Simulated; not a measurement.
Species: Ho3+. Configuration: [Xe] 4f10.

Calculated with a radial shooting solver on a logarithmic mesh with Libxc functionals: Dirac Kohn-Sham, OLYP, spin-unpolarised, spherical densities, finite nucleus; open shells fill j = l - 1/2 first; Fermi nuclear charge, rms radius 5.2022 fm.

Energy parts (eV):
| part | energy |
|---|---|
| total | -343688.98 |
| kinetic | 378085.55 |
| electron-nucleus | -846773.68 |
| Hartree | 132498.29 |
| exchange-correlation | -7499.14 |

Orbitals (lengths in bohr, moments of r in powers of bohr):
orbital,occ.,eigenvalue (eV),<r^2>
1s1/2,2,-55451.12,0.0005884
2s1/2,2,-9303.320,0.009111
2p1/2,2,-8857.827,0.006582
2p3/2,4,-8001.159,0.007803
3s1/2,2,-2104.569,0.06028
3p1/2,2,-1909.477,0.05586
3p3/2,4,-1730.441,0.06275
3d3/2,4,-1395.961,0.04955
3d5/2,6,-1356.786,0.05146
4s1/2,2,-442.2954,0.3034
4p1/2,2,-364.7376,0.3172
4p3/2,4,-324.4235,0.3551
4d3/2,4,-196.6443,0.4013
4d5/2,6,-189.2958,0.4162
4f5/2,6,-35.9416,0.7818
4f7/2,4,-34.8847,0.8085
5s1/2,2,-80.1752,1.754
5p1/2,2,-58.5058,2.180
5p3/2,4,-52.9470,2.479
5d3/2,0,-25.2839,5.172
5d5/2,0,-24.7899,5.385
6s1/2,0,-24.0285,10.28

The highest occupied level is 4f7/2 at -34.885 eV. Summed over all electrons, <r^2> = 33.53 bohr^2, which gives a Langevin (diamagnetic) susceptibility term of -26.6 x 10^-6 cm^3/mol. For comparison, the ionisation energy in NIST's Atomic Spectra Database is 42.5 eV (semi-empirical). In exact Kohn-Sham theory the highest level is minus the ionisation energy, but local and semilocal functionals leave it too shallow, through self-interaction and a potential that decays too fast; potentials with the right tail come closer.

Beside tabulated values, note that spin-unpolarised runs miss the spin-polarisation part of the exchange energy of open shells.

The calculation behind this took 0.12 s of wall time on one thread (processor not recorded).
